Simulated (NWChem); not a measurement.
AlPH₆; SMILES of its parts P.[AlH3]

```xyz
8

Al     0.0017     1.3883     0.0060
H     -0.0508     1.7021     1.5757
H      1.4039     1.5222    -0.7574
H     -1.3503     1.5075    -0.8456
P      0.0036    -1.1422     0.2040
H      1.0585    -1.7740     0.9098
H      0.0405    -1.9206    -0.9804
H     -1.0920    -1.7752     0.8436
```
Atoms are numbered in this order, from 1.

All runs: NWChem. Pople sets run with spherical d functions. Structure relaxed at the PBE0/def2-SVP level. Atomic charges in e: unrestrained fits to the electrostatic potential beside Mulliken populations; buried atoms are poorly determined by the fit.

**Question.** What does the run give for Hartree-Fock/6-31G*? Quantities: ESP Al1; Mulliken Al1; ESP P5; Mulliken P5; relative RMS misfit of the potential (%).

**Answer.** 
```
Item                                      Result
----------------------------------------  ------
ESP Al1                                     0.59
Mulliken Al1                                0.47
ESP P5                                      0.23
Mulliken P5                                 0.10
relative RMS misfit of the potential (%)      23
```
